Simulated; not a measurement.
Program: an electronic-structure code. Geometries: PBE0-D4/def2-TZVP. ΔE: electronic, gas phase. CCSD(T)/CBS adds triple-zeta CCSD(T) − MP2 to the extrapolated MP2 energy (def2 sets, frozen cores). This one scheme is used for every species. Functionals use def2-TZVPP. One conformer a species, not always the lowest.

Consider the hydrogenolysis of a C–O bond: `C[Si](F)(F)CO` + H₂ → `C[Si](C)(F)F` + H₂O.

```csv
species,revPBE-D4 energy (Eh)
`C[Si](F)(F)CO`,-644.38247
H₂,-1.17698
`C[Si](C)(F)F`,-569.16624
H₂O,-76.44108
```

Work out ΔE.

ΔE = (-569.16624) + (-76.44108) − (-644.38247) − (-1.17698) = -0.04787 Eh = -125.7 kJ/mol. CCSD(T)/CBS gives -144.1 kJ/mol.

Largest T1 diagnostic among the species: 0.011.

Leaving LDA and LC-ωPBE aside and taking each functional with its dispersion term where it has one, the values, not all of them listed here, spread over 19.6 kJ/mol, from PBE-QIDH to BLYP-D4. LDA lies +3.0 kJ/mol from PBE without D4. From r2SCAN to r2SCAN0 (25 % exact exchange), in def2-TZVPP and without D4, ΔE moves by −6.2 kJ/mol. The D4 term adds +5.4 kJ/mol with B3LYP and +2.9 kJ/mol with PBE0; it sums over pairs of atoms, weighted by their polarisabilities, and B3LYP, whose exchange is more repulsive, gets the larger term.

B3LYP here is the variant with VWN-RPA as its local correlation; programs differ in this.

Wall times of runs on species here (2 to 12 atoms): BLYP-D4/def2-TZVPP single point (4 runs), 0.1 to 1.6 s each; CCSD(T)/def2-TZVPP single point (4 runs), 0.1 s to 11 min each. They ran on 2 to 4 threads of Arm Neoverse N1 or Arm Neoverse V2 (where recorded). Some hosts were shared, so the times are rough. The program was a development build.
